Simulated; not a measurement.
Dy4+, 62 electrons, occupied as [Xe] 4f8. Method: scalar-relativistic Kohn-Sham, PBE, spin-unpolarised, spherical densities, finite nucleus; Fermi nuclear charge, rms radius 5.2218 fm; computed with a radial shooting solver on a logarithmic mesh with Libxc functionals.

Unscreened Slater integrals over Kohn-Sham orbitals (cm^-1). Empty in this configuration: 5d.

| integral | value |
|---|---|
| F0(4f,4f) | 266400 |
| F2(4f,4f) | 127120 |
| F4(4f,4f) | 79843 |
| F6(4f,4f) | 57464 |
| F0(4f,5p) | 166630 |
| F2(4f,5p) | 57099 |
| G2(4f,5p) | 28081 |
| G4(4f,5p) | 22135 |
| F0(4f,5s) | 185120 |
| G3(4f,5s) | 33109 |
| F0(4f,4d) | 292320 |
| F2(4f,4d) | 140800 |
| F4(4f,4d) | 90017 |
| G1(4f,4d) | 165200 |
| G3(4f,4d) | 104150 |
| G5(4f,4d) | 73748 |
| F0(4f,5d) | 130500 |
| F2(4f,5d) | 34568 |
| F4(4f,5d) | 17140 |
| G1(4f,5d) | 15333 |
| G3(4f,5d) | 12975 |
| G5(4f,5d) | 10029 |
| F0(5p,5p) | 138600 |
| F2(5p,5p) | 75206 |
| F0(5p,5s) | 147240 |
| G1(5p,5s) | 99165 |
| F0(5p,4d) | 172840 |
| F2(5p,4d) | 49095 |
| G1(5p,4d) | 13585 |
| G3(5p,4d) | 13321 |
| F0(5p,5d) | 116720 |
| F2(5p,5d) | 58541 |
| G1(5p,5d) | 69740 |
| G3(5p,5d) | 43454 |
| F0(5s,5s) | 158310 |
| F0(5s,4d) | 193580 |
| G2(5s,4d) | 20370 |
| F0(5s,5d) | 121170 |
| G2(5s,5d) | 45645 |
| F0(4d,4d) | 326850 |
| F2(4d,4d) | 166230 |
| F4(4d,4d) | 111290 |
| F0(4d,5d) | 133610 |
| F2(4d,5d) | 27676 |
| F4(4d,5d) | 11746 |
| G0(4d,5d) | 6086.0 |
| G2(4d,5d) | 7304.4 |
| G4(4d,5d) | 6036.8 |
| F0(5d,5d) | 103600 |
| F2(5d,5d) | 55199 |
| F4(5d,5d) | 36958 |

Derived for the open shells (J is the average intra-shell exchange parameter used in DFT+U). 4f: F4/F2 = 0.628, F6/F2 = 0.452, J = (286 F2 + 195 F4 + 250 F6)/6435 = 10300 cm^-1.

Cost: the run behind this needed 0.18 s on one thread (processor not recorded).
